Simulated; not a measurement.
Bk3+, configuration [Rn] 5f7 6d1 (not the ground configuration).

All-electron calculation, scalar-relativistic Kohn-Sham, PBE, spin-polarised, spherical densities, point nucleus; open shells are filled with parallel spins first (spin-orbit coupling, left out, can overturn this in heavy ions). Program: a radial shooting solver on a logarithmic mesh with Libxc functionals.

Energy parts (hartree):
part                       energy
total                 -32075.8024
kinetic                38746.3562
electron-nucleus      -82027.0933
Hartree                11724.2140
exchange-correlation    -519.2793

Orbitals (lengths in bohr, moments of r in powers of bohr):
| orbital | occ. | eigenvalue (hartree) | <r^2> | <r> | <r^4> |
|---|---|---|---|---|---|
| 1s up | 1 | -4865.846 | 0.0002237 | 0.01257 | 1.460e-07 |
| 1s down | 1 | -4865.846 | 0.0002237 | 0.01257 | 1.460e-07 |
| 2s up | 1 | -929.6856 | 0.003321 | 0.05275 | 0.00001947 |
| 2s down | 1 | -929.6838 | 0.003321 | 0.05275 | 0.00001947 |
| 2p up | 3 | -756.0658 | 0.003069 | 0.05000 | 0.00001887 |
| 2p down | 3 | -756.0641 | 0.003069 | 0.05000 | 0.00001887 |
| 3s up | 1 | -239.6282 | 0.02130 | 0.1363 | 0.0006857 |
| 3s down | 1 | -239.5936 | 0.02130 | 0.1363 | 0.0006855 |
| 3p up | 3 | -192.0855 | 0.02341 | 0.1420 | 0.0008571 |
| 3p down | 3 | -192.0489 | 0.02340 | 0.1419 | 0.0008569 |
| 3d up | 5 | -154.4641 | 0.01958 | 0.1295 | 0.0006668 |
| 3d down | 5 | -154.4349 | 0.01958 | 0.1295 | 0.0006666 |
| 4s up | 1 | -63.85536 | 0.09718 | 0.2935 | 0.01348 |
| 4s down | 1 | -63.83289 | 0.09720 | 0.2935 | 0.01348 |
| 4p up | 3 | -48.37479 | 0.1153 | 0.3188 | 0.01932 |
| 4p down | 3 | -48.35629 | 0.1153 | 0.3188 | 0.01931 |
| 4d up | 5 | -34.06019 | 0.1250 | 0.3298 | 0.02390 |
| 4d down | 5 | -34.03942 | 0.1250 | 0.3298 | 0.02386 |
| 4f up | 7 | -19.31747 | 0.1203 | 0.3215 | 0.02530 |
| 4f down | 7 | -19.28414 | 0.1202 | 0.3213 | 0.02519 |
| 5s up | 1 | -15.51281 | 0.4036 | 0.6010 | 0.2272 |
| 5s down | 1 | -15.40392 | 0.4014 | 0.5993 | 0.2247 |
| 5p up | 3 | -10.61842 | 0.5179 | 0.6796 | 0.3809 |
| 5p down | 3 | -10.47790 | 0.5147 | 0.6773 | 0.3764 |
| 5d up | 5 | -5.80022 | 0.7012 | 0.7864 | 0.7351 |
| 5d down | 5 | -5.63412 | 0.6974 | 0.7839 | 0.7299 |
| 5f up | 7 | -1.39315 | 1.487 | 1.116 | 4.209 |
| 5f down | 0 | -1.22419 | 1.561 | 1.138 | 4.832 |
| 6s up | 1 | -3.22515 | 1.869 | 1.295 | 4.960 |
| 6s down | 1 | -3.06839 | 1.903 | 1.306 | 5.167 |
| 6p up | 3 | -2.00862 | 2.820 | 1.587 | 11.59 |
| 6p down | 3 | -1.88552 | 2.912 | 1.612 | 12.45 |
| 6d up | 1 | -0.94120 | 5.846 | 2.270 | 53.16 |
| 6d down | 0 | -0.86549 | 6.221 | 2.342 | 60.28 |

The highest occupied level is 6d up at -25.611 eV. The configuration is held as typed, so some empty levels lie below it. Summed over all electrons, <r^2> = 52.35 bohr^2, which gives a Langevin (diamagnetic) susceptibility term of -41.5 x 10^-6 cm^3/mol. The density falls to 0.001 e/bohr^3 at r = 3.62 bohr. Spin moment in Bohr magnetons: 8.

Timing: the calculation behind this needed 0.38 s of wall time on one thread (processor not recorded).
